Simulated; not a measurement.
All-electron atom: Po+ in [Xe] 4f13.5 5d10 6s2 6p3.5 (fractional occupations, a model configuration). All-electron calculation, scalar-relativistic Kohn-Sham, LDA (Slater exchange, Perdew-Wang correlation), spin-polarised, spherical densities, point nucleus; open shells are filled with parallel spins first (spin-orbit coupling, left out, can overturn this in heavy ions). Program: a radial shooting solver on a logarithmic mesh with Libxc functionals.

Normalised radial functions P(r) = r R(r), r in bohr:

| r | 5p down | 6s up | 6p down |
|---|---|---|---|
| 0.0006971 | 0.0019 | 0.0317 | 0.0006 |
| 0.0011 | 0.0039 | 0.0437 | 0.0013 |
| 0.001735 | 0.0083 | 0.0586 | 0.0027 |
| 0.002716 | 0.0171 | 0.0752 | 0.0056 |
| 0.004285 | 0.0353 | 0.0903 | 0.0116 |
| 0.006761 | 0.0707 | 0.0950 | 0.0232 |
| 0.01067 | 0.1343 | 0.0745 | 0.0440 |
| 0.01683 | 0.2305 | 0.0126 | 0.0756 |
| 0.02634 | 0.3266 | -0.0831 | 0.1070 |
| 0.04156 | 0.3129 | -0.1460 | 0.1023 |
| 0.06557 | 0.0241 | -0.0485 | 0.0072 |
| 0.1035 | -0.4177 | 0.1721 | -0.1371 |
| 0.1632 | -0.2896 | 0.1103 | -0.0916 |
| 0.2555 | 0.5339 | -0.2579 | 0.1779 |
| 0.4031 | 0.3988 | -0.0496 | 0.1076 |
| 0.636 | -0.9237 | 0.4382 | -0.3129 |
| 1.003 | -1.1194 | -0.1150 | -0.1172 |
| 1.583 | -0.3667 | -0.8156 | 0.5367 |
| 2.498 | -0.0341 | -0.5983 | 0.6844 |
| 3.91 | -0.0007 | -0.1521 | 0.3445 |
| 6.168 | 0.0000 | -0.0099 | 0.0652 |

5p down: eigenvalue -119.30 eV, 3 radial nodes at r = 0.0672, 0.193, 0.466 bohr, <r> = 0.912 bohr, 90 % of the charge inside 1.31 bohr. 6s up: eigenvalue -27.071 eV, 5 radial nodes at r = 0.0180, 0.0727, 0.187, 0.418, 0.948 bohr, <r> = 1.98 bohr, 90 % of the charge inside 2.85 bohr. 6p down: eigenvalue -13.081 eV, 4 radial nodes at r = 0.0671, 0.192, 0.452, 1.09 bohr, <r> = 2.57 bohr, 90 % of the charge inside 3.79 bohr.

Cost: the run behind this took 0.37 s of wall time on one thread (processor not recorded).
